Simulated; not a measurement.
Species: Rb2+. Configuration: [Ar] 3d10 4s2 4p5 (the NIST ground configuration).

Method: scalar-relativistic Kohn-Sham, exchange-only PBE, spin-polarised, spherical densities, finite nucleus; open shells are filled with parallel spins first (spin-orbit coupling, left out, can overturn this in heavy ions); Fermi nuclear charge, rms radius 4.2036 fm; computed with a radial shooting solver on a logarithmic mesh with Libxc functionals.

Energy parts (eV):
| part | energy |
|---|---|
| total | -81042.781 |
| kinetic | 83045.061 |
| electron-nucleus | -194726.324 |
| Hartree | 33314.452 |
| exchange | -2675.971 |

Orbitals (lengths in bohr, moments of r in powers of bohr; <r^-3> diverges for s and p1/2):
| orbital | occ. | eigenvalue (eV) | <r> | <r^-3> |
|---|---|---|---|---|
| 1s up | 1 | -15053.79 | 0.04029 | - |
| 1s down | 1 | -15053.69 | 0.04029 | - |
| 2s up | 1 | -2027.154 | 0.1778 | - |
| 2s down | 1 | -2027.099 | 0.1778 | - |
| 2p up | 3 | -1799.361 | 0.1551 | 1644 |
| 2p down | 3 | -1799.268 | 0.1551 | 1644 |
| 3s up | 1 | -316.4631 | 0.5107 | - |
| 3s down | 1 | -316.3366 | 0.5106 | - |
| 3p up | 3 | -243.4168 | 0.5188 | 249.3 |
| 3p down | 3 | -243.2737 | 0.5187 | 249.3 |
| 3d up | 5 | -122.5841 | 0.5253 | 30.92 |
| 3d down | 5 | -122.4124 | 0.5246 | 30.96 |
| 4s up | 1 | -49.7005 | 1.424 | - |
| 4s down | 1 | -48.5329 | 1.425 | - |
| 4p up | 3 | -33.0978 | 1.643 | 26.81 |
| 4p down | 2 | -31.9627 | 1.652 | 26.65 |

The highest occupied level is 4p down at -31.963 eV. The density falls to 0.001 e/bohr^3 at r = 3.44 bohr. Summed over all electrons, <r^2> = 26.32 bohr^2, which gives a Langevin (diamagnetic) susceptibility term of -20.8 x 10^-6 cm^3/mol.

Time and hardware: the calculation behind this took 0.23 s (wall time) on one thread (processor not recorded).
